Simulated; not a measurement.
`F/C=C/C(F)=C(F)F` + H₂O → `O/C=C\F` + `FC=C(F)F` at 298.15 K and 1 bar (formal hydrolysis of a C–C bond).

Calculated with an electronic-structure code (gas phase, PBE0-D4/def2-TZVP geometries, no zero-point term in ΔE). CBS: MP2 limit from def2 TZ/QZ plus the TZ coupled-cluster correction, frozen cores. This one scheme is used for every species. Double bonds are as drawn, so ΔE can hold a change between cis and trans. Each species was taken in one conformer, which may not be the lowest.

```
           species  CCSD(T)/CBS energy (Eh)  H − E (kJ/mol)  S (J/(mol·K))
`F/C=C/C(F)=C(F)F`               -552.49681           167.5          360.8
               H₂O                -76.37941            66.4          188.7
         `O/C=C\F`               -252.83247           144.2          277.2
        `FC=C(F)F`               -376.01861            92.1          291.6
```

H − E and S are ideal-gas, rigid-rotor, harmonic terms from PBE0-D4/def2-TZVP, for one conformer and one mirror image of each species. 1 Eh = 2625.50 kJ/mol, R = 8.31446 J/(mol·K).

Task: By hand: ΔE, ΔH, ΔS and ΔG.

Result: ΔE = (-252.83247) + (-376.01861) − (-552.49681) − (-76.37941) = 0.02514 Eh = 66.0 kJ/mol. Δ(H − E) = 144.2 + 92.1 − 167.5 − 66.4 = 2.4, so ΔH = 68.4 kJ/mol. ΔS = 277.2 + 291.6 − 360.8 − 188.7 = 19.3 J/(mol·K). ΔG = 68.4 − 298.15 × (19.3)/1000 = 62.6 kJ/mol.

Task: By hand: the equilibrium constant, and the temperature at which ΔG would vanish if ΔH and ΔS stayed fixed.

Result: log₁₀ K = −ΔG/(RT ln 10) = -11.0. ΔG = 0 at ΔH/ΔS = 3544 K, far beyond where these terms or the molecules hold.

ΔH outweighs TΔS. A doubt of 5 kJ/mol in ΔE shifts log₁₀ K by 0.9 here. Other conformers and mirror images would add mixing entropy, several J/(mol·K) or more a flexible species. These are equilibria of isolated gas molecules and say nothing of rates. Largest T1 diagnostic: 0.013 (customary marks: 0.02 for closed shells, 0.045 for open ones).

Wall-clock times of runs on species here (3 to 10 atoms): PBE0-D4/def2-TZVP relaxation (4 runs), 0.8 to 18 s each; PBE0-D4/def2-TZVP vibrational analysis (4 runs), 0.8 to 83 s each. They ran on 2 to 4 threads of AMD EPYC 9R45 or Arm Neoverse V1 (where recorded). Some hosts were shared, so the times are rough. The program was a development build.
